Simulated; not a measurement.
All-electron atom: O2+ in [He] 2s2 2p2 (the NIST ground configuration).

All-electron calculation, non-relativistic Kohn-Sham, PBEsol, spin-polarised, spherical densities, point nucleus; open shells are filled with parallel spins first. Program: a radial shooting solver on a logarithmic mesh with Libxc functionals.

Energy parts (eV):
| part | energy |
|---|---|
| total | -1985.072 |
| kinetic | 1980.472 |
| electron-nucleus | -4500.195 |
| Hartree | 728.440 |
| exchange-correlation | -193.788 |

Orbitals (lengths in bohr, moments of r in powers of bohr; <r^-3> diverges for s and p1/2; r(max) is where P^2 peaks):
| orbital | occ. | eigenvalue (eV) | r(max) | <r^-3> | <r> | <r^4> |
|---|---|---|---|---|---|---|
| 1s up | 1 | -555.5919 | 0.1297 | - | 0.2003 | 0.007687 |
| 1s down | 1 | -553.7511 | 0.1295 | - | 0.1996 | 0.007552 |
| 2s up | 1 | -59.8363 | 0.8301 | - | 1.023 | 2.777 |
| 2s down | 1 | -55.1154 | 0.8418 | - | 1.047 | 3.115 |
| 2p up | 2 | -44.9834 | 0.7362 | 7.334 | 0.9879 | 3.117 |
| 2p down | 0 | -40.0576 | 0.7566 | 6.897 | 1.029 | 3.805 |

The highest occupied level is 2p up at -44.983 eV. Spin moment in Bohr magnetons: 2. The density falls to 0.001 e/bohr^3 at r = 2.56 bohr.

The run behind this took 0.07 s on one thread (processor not recorded).
